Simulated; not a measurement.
A set of 12 reactions (group exchange), with CCSD(T)/CBS values in kJ/mol:

```
                                                                           reaction      ΔE
                        `C=C(S)[SiH2][SiH3]` + `CCI` → `CC[SiH2][SiH3]` + `C=C(S)I`    23.7
                                          `C/C=C(/C)F` + `BC` → `BC/C=C(/C)F` + CH₄    -9.0
                          `CC/C=C/N` + `CC[Se][SiH3]` → `CC[Se][SiH2]C` + `C/C=C/N`   -46.0
                                    `BC(C)B[SiH3]` + `CCl` → `[SiH3]BCl` + `BC(C)C`   -95.4
                        `[F][AlH][CH2]CCl` + `C=CCl` → `C=[C](Cl)[AlH][F]` + `CCCl`   -20.6
                                  `NB(F)[SiH2]Cl` + GeH₄ → `Cl[SiH2][GeH3]` + `NBF`   -31.7
                      `BB(C)[SiH2]F` + `CC(F)(F)Cl` → `BC(C)(F)Cl` + `CB(F)[SiH2]F`  -196.2
                                        `CC(=N)BO` + `C=CSC` → `C=CSBO` + `CC(C)=N`   -89.1
                    `F[SiH](F)S[SiH2]Cl` + `B1CN1` → `Cl[SiH2]C1BN1` + `F[SiH](F)S`    61.4
              `Cl[BH][ZnH]` + `COC(=O)C(F)(F)F` → `CO[BH][ZnH]` + `O=C(Cl)C(F)(F)F`    20.9
                                        `S=CBS` + `CCSC(C)C` → `CC(C)BS` + `CCSC=S`   -22.3
`C[SiH](F)[SeH]` + `[Cl][GeH]([Cl])[Cl]` → `[Cl][Ge]([Cl])([Cl])[SeH]` + `C[SiH2]F`    12.5
```

Isolated molecules relaxed with PBE0-D4/def2-TZVP; ΔE leaves out vibrations. CCSD(T)/CBS is the MP2 limit (def2-TZVPP, def2-QZVPP) plus CCSD(T) − MP2 in def2-TZVPP, frozen cores. This one scheme is used for every species. Double bonds are as drawn, so ΔE can hold a change between cis and trans. DFT in def2-TZVPP. B3LYP here is the variant with VWN-RPA as its local correlation; programs differ in this. def2 core potentials past Kr. For Ge, I, Se outer-core shells are correlated without core-valence functions, which leaves a few kJ/mol of doubt a bond. Scalar relativity is left out up to krypton. One conformer a species, not always the lowest. Close contacts that the SMILES don't draw, and that count in the energies: Cl···B 2.08 Å in `BC(C)(F)Cl`.

Question: Give the mean, mean absolute and largest difference (level minus CCSD(T)/CBS, kJ/mol) for: B3LYP-D4, ωB97X-V, ωB97M-V, B2PLYP, PBE, PBE0, B3LYP, MP2/def2-TZVPP, SCS-MP2/def2-TZVPP, CCSD/def2-TZVPP, CCSD(T)/def2-TZVPP, HF/def2-QZVPP, MP2/def2-QZVPP, SCS-MP2/def2-QZVPP. (Best estimate.)

Answer: The calculation gave: 
```
             level  mean  mean absolute  largest
          B3LYP-D4  -0.9            3.3    -10.9
           ωB97X-V   1.8            3.0     12.3
           ωB97M-V   0.1            1.8     -4.9
            B2PLYP  -1.6            2.4    -11.2
               PBE  -2.1            5.3    -19.5
              PBE0  -0.5            3.6    -15.2
             B3LYP  -0.8            4.1    -15.9
    MP2/def2-TZVPP  -3.8            3.9    -10.6
SCS-MP2/def2-TZVPP  -1.6            2.3     -6.3
   CCSD/def2-TZVPP   0.8            2.5      5.9
CCSD(T)/def2-TZVPP  -0.5            1.5     -3.3
     HF/def2-QZVPP   5.6           10.0     32.4
    MP2/def2-QZVPP  -3.5            3.9    -10.6
SCS-MP2/def2-QZVPP  -1.2            1.9     -4.2
```

The largest T1 diagnostic in the set is 0.017, for `S=CBS` (customary mark 0.02).

CCSD(T)/CBS is a level of theory with its own doubt, and the functionals carry their triple-zeta basis error, so these figures describe this set and don't rank the functionals.

Wall times of runs on species here (5 to 18 atoms): PBE0-D4/def2-TZVPP single point (48 runs), 0.25 to 10 s each on 2 to 4 threads, plus one NVIDIA H100 GPU for 3 of the runs; wB97X-V/def2-TZVPP single point (48 runs), 0.75 to 17 s each on 2 to 4 threads, plus one NVIDIA H100 GPU for 3 of the runs; wB97M-V/def2-TZVPP single point (48 runs), 0.9 to 23 s each on 2 to 4 threads, plus one NVIDIA H100 GPU for 3 of the runs; MP2/def2-QZVPP single point (37 runs), 3.1 to 62 s each on 2 to 4 threads, plus one NVIDIA H100 GPU for 4 of the runs; CCSD(T)/def2-QZVPP single point (9 runs), 4.8 s to 8.6 min each on 2 to 4 threads, plus one NVIDIA H100 GPU for 3 of the runs; PBE0-D4/def2-TZVP vibrational analysis (34 runs), 1.7 s to 5.3 min each on 2 to 4 threads, plus one NVIDIA H100 GPU for 2 of the runs. They ran on various AMD EPYC, Arm Neoverse and Intel Xeon processors (where recorded). Some hosts and some GPUs were shared with other jobs. The program was a development build.
